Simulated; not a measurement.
All-electron atom: the calcium ion Ca2+ in [Ar]. Calculated with a radial shooting solver on a logarithmic mesh with Libxc functionals: scalar-relativistic Kohn-Sham, PBE, spin-unpolarised, spherical densities, point nucleus.

Local quantities along the radius. ELF = 1/(1 + alpha^2) is the electron localisation function; alpha = (tau - tau_W)/tau_unif compares the Pauli kinetic energy density with that of the uniform gas. tau is taken from the large components.

r (bohr)    ELF    alpha
0.003179  1.000  0.01333
0.004009  1.000  0.01374
0.005097  1.000  0.01441
0.006428  1.000  0.01536
0.008171  1.000  0.01679
0.01031   1.000  0.01880
0.0131    1.000  0.02185
0.01652   0.999  0.02634
0.021     0.999  0.03371
0.0267    0.998  0.04618
0.03367   0.995  0.06785
0.0428    0.988   0.1118
0.05398   0.961   0.2023
0.06862   0.852   0.4167
0.08654   0.570   0.8679
0.11      0.297    1.537
0.1387    0.275    1.622
0.1764    0.492    1.016
0.2242    0.748   0.5799
0.2828    0.846   0.4259
0.3595    0.824   0.4617
0.4533    0.532   0.9388
0.5763    0.124    2.658
0.7268    0.232    1.821
0.9239    0.762   0.5593
1.165     0.885   0.3608
1.481     0.858   0.4074
1.883     0.705   0.6476
2.375     0.355    1.348
3.019     0.060    3.961
3.807     0.004    16.50

On this mesh the ELF has minima near r = 0.12, 0.65 bohr, which separate the shells, and maxima near 0.32 (0.85), 1.2 (0.88).

Self-consistent cycle (total energy in hartree, residual of the potential): 1: -678.648771, 4e+00; 2: -679.333964, 2e+00; 3: -679.656678, 2e-01; 4: -679.658361, 8e-02; 5: -679.658926, 2e-03; 6: -679.658921, 6e-04; 7: -679.658922, 1e-04; 8: -679.658922, 4e-06; 9: -679.658922, 2e-06; 10: -679.658922, 1e-06; 11: -679.658922, 7e-08; 12: -679.658922, 6e-09; 13: -679.658922, 3e-09.

Run time: the run behind this took 0.11 s on one thread of Intel Xeon Platinum 8259CL. The host was shared with other jobs.
